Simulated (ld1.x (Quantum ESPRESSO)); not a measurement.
manganese (Mn): PAW pseudisation with PBE, non-relativistic reference atom.

ld1.x (Quantum ESPRESSO) 7.5 was run on this input:

```
&input
   title='Mn', zed=25., rel=0, dft='PBE', iswitch=3,
   config='[Ar] 3d5 4s2 4p0',
   nld=3, rlderiv=3.25, eminld=-3.0, emaxld=5.0, deld=0.02
 /
 &inputp
   pseudotype=3, lpaw=.true., tm=.true., lloc=-1, rcloc=2.65,
   nlcc=.true., new_core_ps=.true., rcore=1.10,
   which_augfun='GAUSS', rmatch_augfun=1.05,
   file_pseudopw='Mn.UPF', file_wfcaegen='ae.wfc', file_wfcncgen='nc.wfc', file_beta='beta', file_chi='chi', file_wfcusgen='us.wfc'
 /
6
4S  1  0   2.00   0.00  1.80  2.40  0.0
4S  1  0   0.00   0.30  1.80  2.40  0.0
4P  2  1   0.00   0.00  2.50  3.00  0.0
4P  2  1   0.00   2.05  2.50  3.00  0.0
3D  3  2   5.00   0.00  1.05  1.45  0.0
3D  3  2   0.00   1.10  1.05  1.45  0.0
 &test
   configts(1)='3d5 4s2 4p0'
 /
```

Command:

```bash
ld1.x < Mn.in > Mn.out
```

Resulting log (shortened: banner, matrices, multipoles, cross overlaps and the repeated all-electron block are left out):

```
Program LD1 v.7.5
     --------------------------- All-electron run ----------------------------

     Mn

     atomic number is 25.00
     dft =PBE   lsd =0 sic =0 latt =0  beta=0.20 tr2=1.0E-14
     Exchange-correlation= PBE
                           (   1   4   3   4   0   0   0)
     mesh =1187 r(mesh) = 100.09544 a.u. xmin = -7.00 dx = 0.01250
     1 Ry =  13.60569312 eV

     n l     nl                  e(Ry)          e(Ha)          e(eV)
     1 0     1S 1( 2.00)      -468.4727      -234.2363     -6373.8951
     2 0     2S 1( 2.00)       -53.8573       -26.9286      -732.7658
     2 1     2P 1( 6.00)       -46.1640       -23.0820      -628.0927
     3 0     3S 1( 2.00)        -6.1875        -3.0937       -84.1850
     3 1     3P 1( 6.00)        -3.9900        -1.9950       -54.2868
     3 2     3D 1( 5.00)        -0.5152        -0.2576        -7.0096
     4 0     4S 1( 2.00)        -0.3696        -0.1848        -5.0287
     4 1     4P 1( 0.00)        -0.1024        -0.0512        -1.3933

     final scf error:  3.3E-15 reached in  28 iterations

     Etot =   -2301.106116 Ry,   -1150.553058 Ha,  -31308.143655 eV

     Ekin =    2299.219322 Ry,    1149.609661 Ha,   31282.472520 eV
     Encl =   -5467.707888 Ry,   -2733.853944 Ha,  -74391.955616 eV
     Eh   =     970.459042 Ry,     485.229521 Ha,   13203.767920 eV
     Exc  =    -103.076592 Ry,     -51.538296 Ha,   -1402.428479 eV

     normalization and overlap integrals

     s(1S/1S) =  1.000000  <r> =   0.0616  <r2> =    0.0051  r(max) =   0.0405
     s(2S/2S) =  1.000000  <r> =   0.2824  <r2> =    0.0941  r(max) =   0.2360
     s(2P/2P) =  1.000000  <r> =   0.2483  <r2> =    0.0757  r(max) =   0.1885
     s(3S/3S) =  1.000000  <r> =   0.8599  <r2> =    0.8536  r(max) =   0.7454
     s(3P/3P) =  1.000000  <r> =   0.9075  <r2> =    0.9716  r(max) =   0.7547
     s(3D/3D) =  1.000000  <r> =   1.2140  <r2> =    1.9933  r(max) =   0.7642
     s(4S/4S) =  1.000000  <r> =   3.1274  <r2> =   11.3746  r(max) =   2.5374
     s(4P/4P) =  1.000000  <r> =   4.5359  <r2> =   24.6920  r(max) =   3.4251

     ------------------------ End of All-electron run ------------------------

     --------------------- Generating PAW atomic setup --------------------

      Generating local potential from pseudized AE potential:
      Matching radius rcloc =   2.6500

      Local pseudo, rcloc= 2.667 Estimated cut-off energy=     3.38 Ry

      Computing core charge for nlcc:

       r > 1.11 : true rho core
      Core charge pseudized with two Bessel functions
      Integrated core pseudo-charge :  10.39
      Wfc-us  4S rcutus= 2.414  Estimated cut-off energy=     7.50 Ry
      Wfc-us  4S rcutus= 2.414  Estimated cut-off energy=     8.56 Ry
      Wfc-us  4P rcutus= 3.023  Estimated cut-off energy=     8.04 Ry
      Wfc-us  4P rcutus= 3.023  Estimated cut-off energy=    15.14 Ry
      Wfc-us  3D rcutus= 1.464  Estimated cut-off energy=    53.81 Ry
      Wfc-us  3D rcutus= 1.464  Estimated cut-off energy=    77.48 Ry

     Required augmentation: GAUSS   radius:    1.050000
     Message from routine us2paw:
     GAUSS augmentation functions are ususally harder than BESSEL; use BESSEL instead unless you have discontinuity in local potential

     Estimated PAW energy = -123.012947 Ryd

     ------------------- End of pseudopotential generation -------------------

     Computing logarithmic derivative in   3.23780
     Computing logarithmic derivative in   3.23780
     Computing the partial wave expansion
     R is outside the sphere for l=    0 j= 0.00
     R is outside the sphere for l=    0 j= 0.00
     R is outside the sphere for l=    1 j= 0.00
     R is outside the sphere for l=    1 j= 0.00
     R is outside the sphere for l=    2 j= 0.00
     R is outside the sphere for l=    2 j= 0.00

     ---------------------- Testing the pseudopotential ----------------------

     Mn

     atomic number is 25.00   valence charge is  7.00
     dft = SLA  PW   PBX  PBC   lsd =0 sic =0 latt =0  beta=0.20 tr2=1.0E-14
     mesh =1187 r(mesh) = 100.09544 xmin = -7.00 dx = 0.01250

     n l     nl             e AE (Ry)        e PS (Ry)    De AE-PS (Ry)
     3 2     3D   1( 5.00)       -0.51519       -0.51519       -0.00000
     1 0     4S   1( 2.00)       -0.36961       -0.36961       -0.00000
     2 1     4P   1( 0.00)       -0.10241       -0.10241       -0.00000

     eps = 5.7E-15  iter =  3

     Etot =   -2301.106116 Ry,   -1150.553058 Ha,  -31308.143655 eV
     Etotps =  -123.012947 Ry,     -61.506474 Ha,   -1673.676413 eV

     Ekin =      66.459615 Ry,      33.229807 Ha,     904.229121 eV
     Encl =    -114.361476 Ry,     -57.180738 Ha,   -1555.967151 eV
     Ehrt =      27.965506 Ry,      13.982753 Ha,     380.490097 eV
     Ecxc =    -103.076592 Ry,     -51.538296 Ha,   -1402.428481 eV
     (Ecc =     -19.437080 Ry,      -9.718540 Ha,    -264.454948 eV)

     ---------------------- End of pseudopotential test ----------------------
```

Generation and configuration tests took about 1.2 s on one core of a shared server CPU.

Transferability test of the new file with ld1.x, input:

```
&input
   title='Mn', zed=25., rel=0, dft='PBE', iswitch=2,
   config='[Ar] 3d5 4s2 4p0'
 /
 &test
   file_pseudo='Mn.UPF', nconf=8,
   configts(1)='3d5 4s2 4p0',
   configts(2)='3d5 4s1 4p0',
   configts(3)='3d5 4s0 4p0',
   configts(4)='3d4 4s0 4p0',
   configts(5)='3d5.5 4s1.5 4p0',
   configts(6)='3d5 4s0 4p1',
   configts(7)='3d5 4s0 4p2',
   configts(8)='3d6 4s1 4p0'
 /
```

```bash
ld1.x < Mn.test.in > Mn.test.out
```

Pseudopotential blocks of its output, shortened (energy terms left out; the distinct warnings before each block abridged to one line each):

```
     ---------------------- Testing the pseudopotential ----------------------

     n l     nl             e AE (Ry)        e PS (Ry)    De AE-PS (Ry)
     3 2     3D   1( 5.00)       -0.51519       -0.51519       -0.00000
     1 0     4S   1( 2.00)       -0.36961       -0.36961       -0.00000
     2 1     4P   1( 0.00)       -0.10241       -0.10241       -0.00000

     eps = 5.8E-15  iter =  3

     Etot =   -2301.106116 Ry,   -1150.553058 Ha,  -31308.143654 eV
     Etotps =  -123.012947 Ry,     -61.506474 Ha,   -1673.676413 eV

     ---------------------- End of pseudopotential test ----------------------

          ---------------------- Testing the pseudopotential ----------------------

     n l     nl             e AE (Ry)        e PS (Ry)    De AE-PS (Ry)
     3 2     3D   1( 5.00)       -1.11014       -1.10925       -0.00089
     1 0     4S   1( 1.00)       -0.86230       -0.86253        0.00023
     2 1     4P   1( 0.00)       -0.52781       -0.52789        0.00008

     eps = 1.4E-15  iter =  9

     Etot =   -2300.495674 Ry,   -1150.247837 Ha,  -31299.838178 eV
     Etotps =  -122.402408 Ry,     -61.201204 Ha,   -1665.369605 eV
     dEtot_ae =       0.610441 Ry
     dEtot_ps =       0.610539 Ry,   Delta E=      -0.000098 Ry

     ---------------------- End of pseudopotential test ----------------------

          ---------------------- Testing the pseudopotential ----------------------

     n l     nl             e AE (Ry)        e PS (Ry)    De AE-PS (Ry)
     3 2     3D   1( 5.00)       -1.79880       -1.79856       -0.00023
     1 0     4S   1( 0.00)       -1.41263       -1.41331        0.00067
     2 1     4P   1( 0.00)       -1.01683       -1.01708        0.00025

     eps = 4.8E-17  iter =  7

     Etot =   -2299.362319 Ry,   -1149.681160 Ha,  -31284.418098 eV
     Etotps =  -121.268625 Ry,     -60.634312 Ha,   -1649.943691 eV
     dEtot_ae =       1.743796 Ry
     dEtot_ps =       1.744323 Ry,   Delta E=      -0.000527 Ry

     ---------------------- End of pseudopotential test ----------------------

          Warning: n=3, l=2 expected 0 nodes, found 1
     ---------------------- Testing the pseudopotential ----------------------

     n l     nl             e AE (Ry)        e PS (Ry)    De AE-PS (Ry)
     3 2     3D   1( 4.00)       -3.04594       -3.10831        0.06237  !
     1 0     4S   1( 0.00)       -2.19772       -2.20938        0.01166  !
     2 1     4P   1( 0.00)       -1.71637       -1.72806        0.01169  !

     eps = 2.4E-15  iter =  9

     Etot =   -2296.957570 Ry,   -1148.478785 Ha,  -31251.699810 eV
     Etotps =  -118.837924 Ry,     -59.418962 Ha,   -1616.872319 eV
     dEtot_ae =       4.148546 Ry
     dEtot_ps =       4.175024 Ry,   Delta E=      -0.026478 Ry

     ---------------------- End of pseudopotential test ----------------------

          ---------------------- Testing the pseudopotential ----------------------

     n l     nl             e AE (Ry)        e PS (Ry)    De AE-PS (Ry)
     3 2     3D   1( 5.50)       -0.37173       -0.36624       -0.00548  !
     1 0     4S   1( 1.50)       -0.33013       -0.33120        0.00106
     2 1     4P   1( 0.00)       -0.08370       -0.08425        0.00055

     eps = 4.1E-15  iter = 10

     Etot =   -2301.152022 Ry,   -1150.576011 Ha,  -31308.768239 eV
     Etotps =  -123.057010 Ry,     -61.528505 Ha,   -1674.275916 eV
     dEtot_ae =      -0.045906 Ry
     dEtot_ps =      -0.044063 Ry,   Delta E=      -0.001844 Ry

     ---------------------- End of pseudopotential test ----------------------

          ---------------------- Testing the pseudopotential ----------------------

     n l     nl             e AE (Ry)        e PS (Ry)    De AE-PS (Ry)
     3 2     3D   1( 5.00)       -1.20554       -1.20449       -0.00104
     1 0     4S   1( 0.00)       -0.92045       -0.92086        0.00041
     2 1     4P   1( 1.00)       -0.57836       -0.57851        0.00015

     eps = 2.5E-15  iter =  9

     Etot =   -2300.157360 Ry,   -1150.078680 Ha,  -31295.235173 eV
     Etotps =  -122.063883 Ry,     -61.031942 Ha,   -1660.763735 eV
     dEtot_ae =       0.948756 Ry
     dEtot_ps =       0.949064 Ry,   Delta E=      -0.000308 Ry

     ---------------------- End of pseudopotential test ----------------------

          ---------------------- Testing the pseudopotential ----------------------

     n l     nl             e AE (Ry)        e PS (Ry)    De AE-PS (Ry)
     3 2     3D   1( 5.00)       -0.72568       -0.72492       -0.00076
     1 0     4S   1( 0.00)       -0.49656       -0.49682        0.00025
     2 1     4P   1( 2.00)       -0.19982       -0.19983        0.00002

     eps = 9.4E-15  iter = 13

     Etot =   -2300.540104 Ry,   -1150.270052 Ha,  -31300.442667 eV
     Etotps =  -122.446698 Ry,     -61.223349 Ha,   -1665.972194 eV
     dEtot_ae =       0.566012 Ry
     dEtot_ps =       0.566250 Ry,   Delta E=      -0.000238 Ry

     ---------------------- End of pseudopotential test ----------------------

          ---------------------- Testing the pseudopotential ----------------------

     n l     nl             e AE (Ry)        e PS (Ry)    De AE-PS (Ry)
     3 2     3D   1( 6.00)       -0.25517       -0.24935       -0.00581  !
     1 0     4S   1( 1.00)       -0.29588       -0.29885        0.00298
     2 1     4P   1( 0.00)       -0.06800       -0.06948        0.00148

     eps = 9.1E-15  iter = 11

     Etot =   -2301.151333 Ry,   -1150.575666 Ha,  -31308.758864 eV
     Etotps =  -123.052347 Ry,     -61.526173 Ha,   -1674.212467 eV
     dEtot_ae =      -0.045217 Ry
     dEtot_ps =      -0.039399 Ry,   Delta E=      -0.005818 Ry

     ---------------------- End of pseudopotential test ----------------------
```
